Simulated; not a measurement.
Trial structure: Si(Me)3(NMe2), reference geometry (rough xTB geometry).

```xyz
22

C      1.6919    -1.0006     1.0346
N      1.1041    -0.0207     0.1526
C      1.9876     0.3007    -0.9416
Si    -0.6140     0.1524     0.0076
C     -1.4820    -1.2129    -1.0215
C     -1.3487     0.1250     1.7646
C     -0.9561     1.8338    -0.8213
H      1.0465    -1.1622     1.8919
H      1.8536    -1.9592     0.5280
H      2.6590    -0.6377     1.3895
H      2.1762    -0.5675    -1.5839
H      1.5567     1.0921    -1.5461
H      2.9467     0.6446    -0.5484
H     -1.3253    -2.1966    -0.5867
H     -2.5535    -1.0502    -1.0795
H     -1.1044    -1.2452    -2.0400
H     -0.8067     0.7769     2.4404
H     -1.3431    -0.8740     2.1890
H     -2.3815     0.4571     1.7438
H     -2.0012     2.1012    -0.7119
H     -0.7397     1.8131    -1.8847
H     -0.3662     2.6298    -0.3765
```
Charge 0, spin multiplicity 1.

Calculation: PBE0/def2-SVP, restricted.

After 8 energy evaluations the energy has fallen by 2.48 kcal/mol and the intended bonds are there, in a shape that is tetrahedral. The end point (Cs): minimum.

Final geometry:
Bond lengths (Å): C1–N2 1.439, C1–H8 1.100, C1–H9 1.111, C1–H10 1.107, N2–C3 1.439, N2–Si4 1.754, C3–H11 1.111, C3–H12 1.100, C3–H13 1.107, Si4–C5 1.889, Si4–C6 1.882, Si4–C7 1.882, C5–H14 1.102, C5–H15 1.102, C5–H16 1.102, C6–H17 1.101, C6–H18 1.101, C6–H19 1.102, C7–H20 1.102, C7–H21 1.101, C7–H22 1.101; angles (°): N2–C1–H8 111.2, N2–C1–H9 113.2, N2–C1–H10 111.0, H8–C1–H9 107.4, H8–C1–H10 107.0, H9–C1–H10 106.7, C1–N2–C3 112.9, C1–N2–Si4 121.7, C3–N2–Si4 121.7, N2–C3–H11 113.2, N2–C3–H12 111.2, N2–C3–H13 111.0, H11–C3–H12 107.4, H11–C3–H13 106.7, H12–C3–H13 107.0, N2–Si4–C5 112.7, N2–Si4–C6 108.6, N2–Si4–C7 108.6, C5–Si4–C6 108.7, C5–Si4–C7 108.7, C6–Si4–C7 109.5, Si4–C5–H14 111.1, Si4–C5–H15 111.5, Si4–C5–H16 111.1, H14–C5–H15 107.6, H14–C5–H16 107.6, H15–C5–H16 107.6, Si4–C6–H17 111.2, Si4–C6–H18 112.7, Si4–C6–H19 109.6, H17–C6–H18 108.1, H17–C6–H19 107.9, H18–C6–H19 107.1, Si4–C7–H20 109.6, Si4–C7–H21 112.7, Si4–C7–H22 111.2, H20–C7–H21 107.1, H20–C7–H22 107.9, H21–C7–H22 108.1.

Bonds are judged by distance (1.2 times the sum of covalent radii, 1.32 for bridging hydrogen, 1.5 where pieces are held stiffly; atoms across a flat four-ring of two O, N, S or halogen bridges, and doubly bridged s-block atoms, are not joined).
